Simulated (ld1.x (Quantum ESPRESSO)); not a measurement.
**Mn (Z = 25) PAW: all-electron and pseudo phase curves**

| Item | Value |
| --- | --- |
| Element | manganese |
| Generator | ld1.x (Quantum ESPRESSO) 7.5 |
| Type | PAW |
| Functional | LDA (PZ) |
| Relativity | scalar-relativistic |
| Frozen core | [Ar] |
| Valence charge | 7 |
| Reference configuration | 3d5 4s1.75 4p0.25 |
| Partial waves | 4s (bound): rcut 2.00, rcutus 2.20 bohr; 4s channel at 0.05 Ry: rcut 2.00, rcutus 2.20 bohr; 4p (bound): rcut 3.45, rcutus 3.70 bohr; 4p channel at 0.2 Ry: rcut 3.45, rcutus 3.70 bohr; 3d (bound): rcut 0.75, rcutus 0.85 bohr; 3d channel at 0.45 Ry: rcut 0.75, rcutus 0.85 bohr |
| Local potential | all-electron potential smoothed inside 1.00 bohr (lloc = -1) |
| Core correction | a·sin(br)/r model core, default radius (core density twice the valence density) |
| Augmentation charge | PSQ, inside the norm-conserving radii |

The phase is arctan(r·u′/u) with u = r·R(r), unwrapped; energies in Ry, scanned from -3 to 5 Ry. A pole is an energy at which the radial function vanishes at the test radius. The pseudo phase is shifted by a multiple of π to meet the all-electron one at the reference energy, and phase errors are pseudo minus all-electron; the curves can meet again beyond the range given. Levels narrower than the energy grid can be missing from the lists of poles.

Problem. For each channel, where are the poles, and over which energies does the pseudopotential scatter like the atom?

Solution.

| channel | radius (bohr) | reference energy (Ry) | poles, all-electron | poles, pseudo | unbroken range about the reference energy with phases within 0.05 rad | phase error 1 Ry above the reference energy (rad) |
| --- | --- | --- | --- | --- | --- | --- |
| s | 4.00 | -0.41 | -0.10, 2.85 | -0.10, 2.82 | below 4.0 | -0.000 |
| p | 4.00 | -0.12 | 0.45, 3.47 | 0.45, 3.31 | below 1.7 | -0.000 |
| d | 4.00 | -0.55 | -0.53, 1.46, 4.57 | -0.53, 1.46, 4.56 | the whole range | +0.000 |

Note: ghost states, extra bound levels that the all-electron valence spectrum of the same l lacks: s at -204.0 eV, p at -71.5 eV. A true bound ghost makes a file unfit for plane-wave use.

Phases in the d channel:

```csv
E (Ry),all-electron,pseudo
-3.00,1.428,1.428
-2.76,1.422,1.422
-2.52,1.415,1.415
-2.28,1.407,1.407
-2.04,1.398,1.398
-1.80,1.387,1.387
-1.56,1.373,1.373
-1.32,1.357,1.357
-1.08,1.333,1.333
-0.84,1.296,1.296
-0.60,1.106,1.105
-0.36,-1.859,-1.859
-0.12,-1.966,-1.966
0.12,-2.147,-2.147
0.36,-2.656,-2.656
0.60,-3.830,-3.830
0.84,-4.382,-4.382
1.08,-4.573,-4.573
1.32,-4.671,-4.671
1.56,-4.739,-4.739
1.80,-4.798,-4.798
2.04,-4.864,-4.864
2.28,-4.958,-4.958
2.52,-5.151,-5.151
2.76,-5.824,-5.827
3.00,-7.144,-7.147
3.24,-7.536,-7.537
3.48,-7.670,-7.671
3.72,-7.739,-7.740
3.96,-7.783,-7.784
4.20,-7.816,-7.816
4.44,-7.842,-7.842
4.68,-7.865,-7.865
4.92,-7.887,-7.888
```

Run time: the calculation behind this needed 2.1 s of wall time on one thread (processor not recorded).
